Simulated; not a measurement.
# Reading a saddle point

A first-order saddle point of C₂H₁₀SeSi, closed shell, PBE0-D4/def2-TZVP, with one imaginary mode of 740i cm⁻¹:

Si1  (-0.656, -0.091, -0.454)
C2  (0.747, -1.442, 0.483)
H3  (-0.663, -1.149, -1.524)
H4  (-2.018, -0.181, 0.107)
C5  (0.051, 1.406, -1.301)
H6  (0.383, -0.327, 0.986)
Se7  (-0.169, 1.350, 1.886)
H8  (1.325, -1.512, 1.411)
H9  (1.440, -1.453, -0.357)
H10  (0.051, -2.279, 0.450)
H11  (0.074, 1.257, -2.383)
H12  (1.068, 1.596, -0.950)
H13  (-0.545, 2.286, -1.052)
H14  (-1.087, 0.538, 2.697)
(Å)

Computed with an electronic-structure code (basis: def2-TZVPP and def2-QZVPP); correlated methods freeze the cores. Filled d shells of the heavier atoms are correlated. The def2 sets are not built for correlating such inner shells, so the correlated values are less sure here. Extrapolation: Hartree–Fock as exp(−7.88 √X), correlation as X^−2.97.

Which contacts change along the imaginary mode, and what lies on either side? (A judgement: the text doesn't fix the answer.)

Computed: The step is C₂H₈Si (C[SiH2]C) + H₂Se → CH₆SeSi ([CH3][SiH2][SeH]) + CH₄, with the molecules in contact on both sides. Shortening one way: Si1–Se7, C2–H6; lengthening the same way: Si1–C2, H6–Se7.
| pair | one side (Å) | saddle (Å) | other side (Å) |
| --- | --- | --- | --- |
| Si1–Se7 | 4.23 | 2.79 | 2.29 |
| C2–H6 | 4.06 | 1.28 | 1.09 |
| Si1–C2 | 1.87 | 2.16 | 4.03 |
| H6–Se7 | 1.47 | 1.98 | 3.30 |

Which side is lower, and how far does the saddle lie above each? (Judge from chemistry; the value comes from the calculation.)

The calculation gives: The side with Si1–Se7, C2–H6 short is lower by 68.7 kJ/mol; the saddle lies 284.7 kJ/mol above it and 216.0 kJ/mol above the other (CCSD(T) at an estimated basis limit (MP2 extrapolated from triple and quadruple zeta, plus CCSD(T) − MP2 in triple zeta); electronic energies).

T1 diagnostic: at most 0.011.

Labels in which every atom is bracketed show which atoms are joined, not bond orders.

For scale, one of the runs: CCSD(T)/def2-TZVPP, 292 basis functions, launched by `dft run in.yaml --threads 8 --pin off --events-out ev --progress --plain --max-ram 19148MiB`. Hardware: 8 CPU threads of an Intel Xeon, shared host. Wall time 4.2 min; peak host memory 8.8 GiB.
